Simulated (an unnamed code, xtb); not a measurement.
One start relaxed at several levels (xtb for GFN2-xTB, else the unnamed code in def2-TZVP; correlated levels with the program's default frozen cores; the unnamed code runs restricted): C3H2O (intended: SMILES O=C1C=C1), force-field geometry of the drawing.

```xyz
6

O      0.2770     1.4034    -1.4330
C      0.1049     0.5315    -0.5427
C      0.5864    -0.5212     0.2070
C     -0.7033    -0.0714     0.3983
H      1.3881    -1.2014     0.4598
H     -1.6529    -0.1407     0.9108
```
Charge 0, spin multiplicity 1.

MP2 started from a stationary point reached with PBE-D3(BJ)/def2-TZVP. Bonds are judged by distance (1.2 times the sum of covalent radii, 1.32 for bridging hydrogen, 1.5 where pieces are held stiffly; atoms across a flat four-ring of two O, N, S or halogen bridges, and doubly bridged s-block atoms, are not joined).

| level | first stationary point | lowering from it (kcal/mol) | final structure | point group | C–C bonds (Å) | C–O bonds (Å) | C–H bonds (Å) | lowest mode (cm⁻¹) | rough cost (core-s, shared machine) |
|---|---|---|---|---|---|---|---|---|---|
| GFN2-xTB | minimum | 0.0 | same bonds | C2v | 1.349 to 1.431 | 1.189 | 1.067 | 476 | - |
| PBE-D3(BJ) | minimum | 0.0 | same bonds | C2v | 1.350 to 1.439 | 1.208 | 1.092 | 434 | 30 |
| MP2 | minimum | 0.0 | same bonds | C2v | (withheld) | (withheld) | (withheld) | (withheld) | 100 (from a pre-relaxed start) |

Question: Estimate the withheld MP2 entries.

Answer: 
- MP2, C–C bonds (Å): 1.352 to 1.434
- MP2, C–O bonds (Å): 1.204
- MP2, C–H bonds (Å): 1.082
- MP2, lowest mode (cm⁻¹): 472
